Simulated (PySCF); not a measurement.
The aim was a calculation of C2H10BN, charge +1, doublet, at a GFN2-xTB geometry (a state made from the parent by changing its charge; the spin is typed, not shown lowest) with PySCF with MP2/STO-3G.

The PySCF input:
```python
from pyscf import gto, scf, mp

mol = gto.M(
    atom='''
B     1.27329381    0.22289074    0.81564376
H     1.85310772   -0.71809117    1.21289129
H     1.95873847    0.84540430    0.03884149
H     1.21768215    1.24384382    1.45714512
C    -0.02546032   -1.08672948   -0.87067591
N    -0.14078104   -0.15794898    0.27480478
C    -0.99920290    0.98803570   -0.08092066
H    -1.01248517   -1.40664584   -1.20433416
H     0.47539014   -0.58970878   -1.69931072
H     0.55094220   -1.96584426   -0.59151876
H    -0.61907518   -0.67330121    1.01956030
H    -1.97457455    0.64664234   -0.42664603
H    -0.53486279    1.56473490   -0.87874997
H    -1.14788538    1.63631765    0.77984863
''',
    basis='sto-3g',
    spin=1,
    verbose=4,
)

mf = scf.UHF(mol)
mf.kernel()

pt = mp.MP2(mf)
pt.kernel()
print('E(MP2) = %.10f' % pt.e_tot)
```

Output, abridged:

```
Traceback (most recent call last):
  File "input.py", line 3, in <module>
  File "site-packages/pyscf/gto/mole.py", line 119, in M
  File "site-packages/pyscf/gto/mole.py", line 2604, in build
  File "site-packages/pyscf/gto/mole.py", line 2392, in nelec
RuntimeError: Electron number 34 and spin 1 are not consistent
Note mol.spin = 2S = Nalpha - Nbeta, not 2S+1
```

Problem. Diagnose this run.

Solution. The charge was left out. The program stops before any SCF cycle: `RuntimeError: Electron number 34 and spin 1 are not consistent`. Mend: charge=1.
```diff
     basis='sto-3g',
+    charge=1,
     spin=1,
```
The mended run converges to -158.67737 Eh.
